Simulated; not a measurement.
Isolated molecules relaxed with PBE0-D4/def2-TZVP; ΔE leaves out vibrations. CCSD(T)/CBS is the MP2 limit (def2-TZVPP, def2-QZVPP) plus CCSD(T) − MP2 in def2-TZVPP, frozen cores. For Se outer-core shells are correlated without core-valence functions, which leaves a few kJ/mol of doubt a bond. Scalar relativity is left out up to krypton. Each species was taken in one conformer, which may not be the lowest.

`C[SiH](S)[SeH]` → `S[SiH2]C[SeH]`  (isomerisation)

```tsv
species	MP2/CBS(def2) energy (Eh)
`C[SiH](S)[SeH]`	-3129.21133
`S[SiH2]C[SeH]`	-3129.16338
```

(1) Work out ΔE.

Largest T1 diagnostic among the species: 0.010.

Answers

(1) ΔE = (-3129.16338) − (-3129.21133) = 0.04795 Eh = +125.9 kJ/mol. CCSD(T)/CBS gives +121.1 kJ/mol.

Wall times of runs on species here: CCSD(T)/def2-TZVPP single point (2 runs), 2.8 to 3 min each. They ran on 4 threads of Arm Neoverse V1. Shared hosts; development build.
